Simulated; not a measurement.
Neutral bohrium, configuration [Rn] 5f12 6d7 7s2 (not the ground configuration).

Method: scalar-relativistic Kohn-Sham, PBE, spin-polarised, spherical densities, finite nucleus; open shells are filled with parallel spins first (spin-orbit coupling, left out, can overturn this in heavy ions); Fermi nuclear charge, rms radius 5.97 fm (estimated from 0.836 A^(1/3) + 0.57 fm); computed with a radial shooting solver on a logarithmic mesh with Libxc functionals.

Energy parts (hartree):
total: -41477.1974
kinetic: 52901.2378
electron-nucleus: -108705.7002
Hartree: 14951.5699
exchange-correlation: -624.3049

Orbitals (lengths in bohr, moments of r in powers of bohr; <r^-3> diverges for s and p1/2; r(max) is where P^2 peaks):
orbital,occ.,eigenvalue (hartree),r(max),<r^-3>,<r^4>
1s up,1,-6242.909,0.005940,-,8.308e-08
1s down,1,-6242.909,0.005940,-,8.308e-08
2s up,1,-1243.295,0.03748,-,0.00001044
2s down,1,-1243.291,0.03748,-,0.00001044
2p up,3,-963.7785,0.03389,93240,0.00001161
2p down,3,-963.7748,0.03389,93240,0.00001160
3s up,1,-329.1399,0.1077,-,0.0003689
3s down,1,-329.1223,0.1077,-,0.0003689
3p up,3,-253.9995,0.1147,24050,0.0005119
3p down,3,-253.9801,0.1147,24050,0.0005119
3d up,5,-203.7665,0.09468,2257,0.0004076
3d down,5,-203.7496,0.09468,2257,0.0004075
4s up,1,-91.74215,0.2386,-,0.006966
4s down,1,-91.72900,0.2386,-,0.006966
4p up,3,-67.36718,0.2632,6835,0.01076
4p down,3,-67.35638,0.2632,6834,0.01075
4d up,5,-48.22737,0.2657,600.7,0.01311
4d down,5,-48.21486,0.2657,600.7,0.01310
4f up,7,-29.78776,0.2250,140.5,0.01237
4f down,7,-29.76934,0.2250,140.5,0.01236
5s up,1,-22.91103,0.4789,-,0.1050
5s down,1,-22.85953,0.4787,-,0.1048
5p up,3,-14.90576,0.5426,1882,0.1846
5p down,3,-14.84466,0.5424,1885,0.1844
5d up,5,-8.07727,0.5988,144.1,0.3262
5d down,5,-8.01206,0.5985,144.2,0.3257
5f up,7,-1.77060,0.6784,22.83,0.9969
5f down,5,-1.70230,0.6781,22.88,0.9928
6s up,1,-3.89954,0.9649,-,2.005
6s down,1,-3.83239,0.9644,-,1.996
6p up,3,-1.82625,1.166,349.9,5.147
6p down,3,-1.75348,1.164,351.6,5.152
6d up,5,-0.25223,1.565,13.51,39.66
6d down,2,-0.18632,1.571,12.85,50.81
7s up,1,-0.30127,2.324,-,113.2
7s down,1,-0.25640,2.375,-,137.0

The highest occupied level is 6d down at -5.070 eV. The density falls to 0.001 e/bohr^3 at r = 4.58 bohr.

Cost: the calculation behind this took 0.38 s of wall time on one thread (processor not recorded).
